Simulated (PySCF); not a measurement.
The multiplicity was assumed; other spin states weren't computed. def2 core potentials replace the inner electrons of Mo. The geometry has C3h symmetry (within 0.05 Å) and had no frequency check at the DFT level, so a distortion to lower symmetry isn't ruled out.

Delta-SCF ions had no search for a lower state. Excitations are Tamm–Dancoff values on a coarser integration grid.

# C6H6MoS6 with the pieces (SMILES) [S-]C=C[S-] (charge 0, multiplicity 1)

The numbers are results of PBE-D3(BJ)/def2-SVPD // PBE-D3(BJ)/def2-SVP (PySCF), not measurements.

```yaml
HOMO: -5.59 eV
dipole_moment: 0.00 D
LUMO: -4.19 eV
HOMO–LUMO gap: 1.40 eV
S1 excitation (TDA): 1.86 eV
S1 oscillator strength: 0.000
T1 excitation (TDA): 1.13 eV
S1–T1 gap (TDA): 0.73 eV
vertical ionisation energy (Delta-SCF): 7.56 eV
vertical electron affinity (Delta-SCF): 2.23 eV
total_energy: -2687.6735 Ha
cost: very roughly 40 core-minutes
```

```xyz
19

Mo     0.0000     0.0001     0.0000
S      1.7819    -0.2436     1.5779
C      3.2292     0.0143     0.6838
C      3.2273     0.0139    -0.6927
S      1.7776    -0.2446    -1.5827
H      4.1645     0.1062     1.2612
H      4.1610     0.1055    -1.2727
S     -0.6761     1.6642     1.5805
C     -1.6255     2.7889     0.6894
C     -1.6275     2.7883    -0.6872
S     -0.6807     1.6628    -1.5800
H     -2.1714     3.5526     1.2685
H     -2.1752     3.5515    -1.2653
S     -1.0993    -1.4185     1.5823
C     -1.6009    -2.8025     0.6916
C     -1.6026    -2.8031    -0.6849
S     -1.1034    -1.4199    -1.5782
H     -1.9879    -3.6574     1.2712
H     -1.9912    -3.6586    -1.2627
```
